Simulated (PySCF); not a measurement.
trifluoroacetic acid (C2HF3O2), singlet, at a GFN2-xTB geometry; R2SCAN/6-31G in PySCF.

A correct input:

Input for PySCF:
```python
from pyscf import gto, scf, dft

mol = gto.Mole()
mol.atom = '''
    O     1.581176   -0.848217    0.389000
    C     0.943471    0.232157   -0.010556
    O     1.424852    1.275906   -0.320080
    C    -0.590699   -0.048204   -0.025323
    F    -1.028069   -0.384854    1.192194
    F    -1.276336    1.018490   -0.423723
    F    -0.885622   -1.056682   -0.851740
    H     2.545399   -0.717810    0.413335
'''
mol.basis = '6-31g'
mol.charge = 0
mol.spin = 0
mol.verbose = 3
mol.build()

mf = dft.RKS(mol)
mf.xc = 'r2scan'
mf.kernel()
```

It converges to -526.39569 Eh.

Edit:
```diff
 mol.atom = '''
-    O     1.581176   -0.848217    0.389000
-    C     0.943471    0.232157   -0.010556
-    O     1.424852    1.275906   -0.320080
-    C    -0.590699   -0.048204   -0.025323
-    F    -1.028069   -0.384854    1.192194
-    F    -1.276336    1.018490   -0.423723
-    F    -0.885622   -1.056682   -0.851740
-    H     2.545399   -0.717810    0.413335
+O     1.58117628   -0.84821747    0.38900017
+C     0.94347052    0.23215721   -0.01055559
+O     1.42485188    1.27590560   -0.32008031
+C    -0.59069935   -0.04820435   -0.02532297
+F    -1.02806939   -0.38485394    1.19219374
+Ff    -1.27633644    1.01849029   -0.42372265
+F    -0.88562209   -1.05668212   -0.85174030
+H     2.54539899   -0.71781028    0.41333544
 '''
```

**Question.** Predict the outcome of the edited job.

**Answer.** The element symbol of atom 6 was typed as Ff. The run stops with an error: `RuntimeError: Unsupported atom symbol FF`.

Edit:
```diff
 mol.charge = 0
-mol.spin = 0
+mol.spin = 2
 mol.build()
-mf = dft.RKS(mol)
+mf = dft.UKS(mol)
 mf.xc = 'r2scan'
```

**Question.** What happens when this is run?

**Answer.** The spin was typed as 2, another state of the same parity. The run ends without an error, but with the wrong result: -526.21283 Eh against -526.39569 Eh for the correct input (114.7 kcal/mol). Signs: electrons (alpha, beta) 29, 27 in place of 28, 28; <S^2> 2.01 in place of 0.00.

Edit:
```diff
 '''
-mol.basis = '6-31g'
+mol.basis = '6-13g'
 mol.charge = 0
```

**Question.** What happens when this is run?

**Answer.** The basis name is misspelt as 6-13g. The run stops with an error: `pyscf.lib.exceptions.BasisNotFoundError: 6-13g`.
